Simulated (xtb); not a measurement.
Someone meant to run xtb 6.7.1 with GFN2-xTB on C5H12Si, charge +1, doublet, geometry from GFN2-xTB (a state made from the parent by changing its charge; the spin is typed, not shown lowest).

Here is a job for xtb.
```
$ xtb mol.xyz --gfn 2 --chrg 1 --uhf 1 --json

# file mol.xyz
18
C     1.98742222   -0.71387019    1.21039640
C     1.55347815    0.02772452    0.23549644
Si   -0.40674766    0.15074491   -0.16653861
C    -0.62098056    1.98758016   -0.57878704
C    -1.51306925   -0.51904359    1.21237923
C    -0.22472511   -1.09503153   -1.63248113
H     3.02814494   -0.66592410    1.52054307
H     1.38616650   -1.39444468    1.79194372
H     2.13537443    0.66765115   -0.40495820
H    -1.65171731    2.18907041   -0.86195158
H     0.01401259    2.29848376   -1.40600822
H    -0.39466899    2.63030928    0.26936202
H    -1.34268535    0.00041892    2.15316636
H    -2.56436871   -0.38211288    0.96723872
H    -1.36417064   -1.58259184    1.38769868
H     0.45494310   -0.72256590   -2.39229668
H     0.11608295   -2.07310296   -1.30794618
H    -1.21539909   -1.19977601   -2.06727446
```

The log (banner, timings and long lists left out):

```
########################################################################
[ERROR] Program stopped due to fatal error
-2- reading geometry input 'mol.xyz' failed
-1- Error: Atom number missmatch in xyz file
 --> mol.xyz:1:1-2
  |
1 | 18
  | ^^ found 17 atoms in input
  |
########################################################################
```

### Question
Why isn't this the intended calculation, and what should change?

### Answer
The XYZ file lacks its comment line. The program stops before any SCF cycle: `-1- Error: Atom number missmatch in xyz file`. Mend: add the second line.
```diff
 18
+
```
The mended run converges to -18.01458 Eh.
